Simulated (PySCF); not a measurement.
Cartesian coordinates in Å; atom numbers follow the order of the lines, from 1:
```xyz
38

Si    0.0041   -0.0360    0.2495
H    -0.0735   -0.1905    1.7393
N     1.6707   -0.0968   -0.2247
C     2.1565   -0.8428   -1.3542
C     2.6462    0.6881    0.4998
C     3.6361   -0.1345    1.3138
H     2.6075   -0.1856   -2.1256
H     2.9223   -1.5914   -1.0772
H     1.3237   -1.3871   -1.8228
H     3.1998    1.3449   -0.2029
H     2.1060    1.3733    1.1769
H     4.3467    0.5180    1.8447
H     3.1063   -0.7477    2.0591
H     4.2238   -0.8121    0.6758
N    -0.6891    1.4894   -0.1966
C    -0.0908    2.4105   -1.1250
C    -1.9714    1.8697    0.3542
C    -1.9139    3.0233    1.3468
H    -0.7488    2.6048   -1.9961
H     0.1442    3.3916   -0.6703
H     0.8524    1.9923   -1.5048
H    -2.6729    2.1231   -0.4673
H    -2.4099    0.9867    0.8516
H    -2.9184    3.2650    1.7276
H    -1.2726    2.7647    2.2036
H    -1.5074    3.9361    0.8849
N    -0.8911   -1.3346   -0.4682
C    -1.7328   -1.1826   -1.6248
C    -0.7713   -2.6721    0.0698
C    -2.0208   -3.1756    0.7807
H    -1.3786   -1.7923   -2.4807
H    -2.7831   -1.4712   -1.4319
H    -1.7385   -0.1299   -1.9426
H    -0.4941   -3.3786   -0.7391
H     0.0761   -2.6885    0.7772
H    -1.8730   -4.1982    1.1619
H    -2.2689   -2.5217    1.6311
H    -2.8911   -3.1965    0.1072
```

No solvent model, one conformer, relativity neglected, rapidly exchanging positions averaged. Coordinates at the PBE0-D3(BJ)/def2-SVP level; σ from GIAO-B3LYP/pcSseg-1; PySCF 2.14.

Shifts are taken against calculated references (same method and geometry level): 13C (σref 179.24), 1H (σref 31.38), 29Si (σref 337.86) against TMS; 15N (σref 263.54) vs NH3.

```
                              atoms  nucleus  count  δ (ppm)
   H7/H8/H9/H19/H20/H21/H31/H32/H33       1H      9     2.43
                         C5/C17/C29      13C      3     44.6
                                 H2       1H      1        ?
                         C6/C18/C30      13C      3     14.5
                         C4/C16/C28      13C      3     32.7
            H10/H11/H22/H23/H34/H35       1H      6     2.65
                                Si1     29Si      1        ?
H12/H13/H14/H24/H25/H26/H36/H37/H38       1H      9     1.05
                         N3/N15/N27      15N      3        ?
```

Estimate the values marked ?.

## Answers


- H2: 4.63 ppm, hydrogen on a silicon bonded to 3 N
- Si1: -33.7 ppm, silicon bonded to 3 N, H
- N3/N15/N27: 44.6 ppm, nitrogen bonded to 2 C, Si

Shifts are as computed. Against solution values, carbons near 30 ppm lie about +2 ppm off and those near 130 ppm about +6 ppm. Of 1313 compounds with measured shifts, 239 miss one by over three times the rms of a fit or turn the order of signals round; such compounds aren't used in these exercises. Experimental scales use liquid or dissolved standards, which lie at an offset from isolated NH3 (liquid NH3: subtract about 20 ppm).

The B3LYP/pcSseg-1 NMR shielding run behind this (38 atoms in its input) needed 68 s of wall time on 2 threads of AMD EPYC 9R45, with a peak memory of 2.8 GiB. The host was shared with other jobs.
